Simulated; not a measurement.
Input (CCSD(T)/def2-SVPD):

Input:
```yaml
crystal:
  periodic: [false, false, false]
  atoms:
    - {symbol: Sb, position_ang: [-0.00000000, -0.00000000, -0.29060480]}
    - {symbol: F, position_ang: [0.00000000, 0.00000000, 1.64676052]}
basis:
  gaussian:
    orbitals: def2-SVPD
magnetization: {spin_polarized: true, initial_magnetization: 2}
correlation: {method: ccsd_t, electrons: outside_noble_gas}
output: {forces: true}
```

Output:

```
Functional definition: HF
integrals: 0.04 GiB planned
636 factors; integrals over basis functions are off by at most 2.7e-4 eV
mean field: 0.16 GiB planned
mean field evaluation 1: about -9213.2826 eV, gradient 1.9e1 eV
mean field evaluation 2: about -9213.3399 eV, gradient 1.9e1 eV
mean field evaluation 4: about -9214.8275 eV, gradient 1.9e0 eV
mean field evaluation 8: about -9214.8871 eV, gradient 1.1e-1 eV
mean field evaluation 16: about -9214.8873 eV, gradient 2.3e-6 eV
mean field evaluation 32: about -9208.2047 eV, gradient 2.2e0 eV
mean field evaluation 64: about -9211.7101 eV, gradient 5.6e-2 eV
mean field -9214.88734242 eV, -338.6408637591 hartree, gradient 2.3e-6 eV, S^2 2.019137; 1 other end points of the search recorded, 0 dependent functions left out
determinant -9214.88734242 eV, -338.6408637591 hartree, with singles and doubles -9222.30649475 eV, -338.9135125782 hartree
determinant -9211.71021917 eV, -338.5241066330 hartree, with singles and doubles -9219.38535102 eV, -338.8061625263 hartree
10 core orbitals not correlated
reference -9214.88734242 eV, -338.6408637591 hartree; 7, 5 occupied and 38, 40 virtual orbitals, 636 factors
densities: 0.18 GiB planned
second order -7.13855475 eV of doubles, -0.00000000 eV of singles
coupled cluster: 0.15 GiB planned
cycle   1  -7.40926631 eV  change   -9.2e-2 eV  update   2.8e-2
cycle   2  -7.43487047 eV  change   -2.6e-2 eV  update   7.3e-3
cycle   3  -7.43343544 eV  change    1.4e-3 eV  update   4.4e-3
cycle   4  -7.43553955 eV  change   -2.1e-3 eV  update   1.1e-3
cycle   5  -7.43556944 eV  change   -3.0e-5 eV  update   4.5e-4
cycle   6  -7.43562928 eV  change   -6.0e-5 eV  update   1.9e-4
cycle   7  -7.43564714 eV  change   -1.8e-5 eV  update   7.0e-5
cycle   8  -7.43564821 eV  change   -1.1e-6 eV  update   2.7e-5
cycle   9  -7.43565658 eV  change   -8.4e-6 eV  update   1.2e-5
cycle  10  -7.43565989 eV  change   -3.3e-6 eV  update   5.3e-6
cycle  11  -7.43566094 eV  change   -1.0e-6 eV  update   2.1e-6
cycle  12  -7.43566158 eV  change   -6.5e-7 eV  update   8.0e-7
perturbative correction -0.19121394 eV, -0.0070269827 hartree
the calculation of the forces begins
Total energy: -9222.51421795 eV, -338.9211462649 hartree
Atom 0 at    -0.000000    -0.000000    -0.290605 Å, force    -0.000000    -0.000000    -1.021486 eV/Å
Atom 1 at     0.000000     0.000000     1.646761 Å, force    -0.000000     0.000000     1.021486 eV/Å
Dipole moment:    -0.000000     0.000000    -0.542312 e Å
```
